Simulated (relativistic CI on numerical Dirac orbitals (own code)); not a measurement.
**Cm²⁺ (5f8) in a crystal field**

Calculated by Dirac-Coulomb-Breit CI, KLI orbitals optimised for each configuration, a model potential for QED, valence Slater integrals scaled by 0.8, one configuration in a parametric crystal field (own radial code).

Field parameters in Wybourne normalisation; cubic f-shell fields have B⁴₄ = √(5/14) B⁴₀ and B⁶₄ = −√(7/2) B⁶₀. The field is a parameter set, without covalency.

S and J are read from ⟨S²⟩ = S(S + 1) and ⟨J²⟩ = J(J + 1) of each level; they are not fictitious spins.

Oh, B40 = -4280, B60 = 570 cm⁻¹, the lowest 16 levels:

```tsv
E (cm⁻¹)	Degeneracy	Irrep	S	J
0.0	2	E	2.77	5.99
31.8	3	T2	2.77	5.99
137	1	A2	2.77	5.99
437	3	T2	2.76	5.96
527	3	T1	2.76	5.95
603	1	A1	2.75	5.93
3695	3	T2	2.55	4.01
3869	3	T1	2.84	4.97
3929	2	E	2.84	4.97
4037	2	E	2.54	4.03
4232	3	T1	2.63	4.30
4463	3	T2	2.83	4.89
4575	3	T1	2.77	4.70
4812	1	A1	2.55	4.02
6229	1	A2	2.74	3.02
6267	3	T2	2.72	2.82
```

D3h, B20 = 1430, B40 = 90, B60 = -630, B66 = 560 cm⁻¹, the lowest 10 levels:

```
E (cm⁻¹)  Degeneracy     S     J
     0.0           1  2.77  6.00
     0.4           1  2.77  6.00
     203           2  2.77  6.00
     392           2  2.77  5.99
     535           1  2.77  5.99
     561           1  2.76  6.00
     662           2  2.76  6.00
     729           2  2.77  6.00
     751           1  2.77  6.00
    3908           2  2.67  4.39
```

The next free-ion level lies 3735 cm⁻¹ above the lowest; the field splits the ground level into components whose J stays near 6 as long as their spread is small against that gap.

Levels of this model without a field, named by their leading LS term (the scale mimics covalency, so terms lie below those of the real free ion): ⁷F6 0, ⁷F4 3735, ⁷F5 3864, ⁷F3 6086, ⁷F2 6618, ⁷F1 7722, ⁷F0 7954, ⁵D4 13135 cm⁻¹.
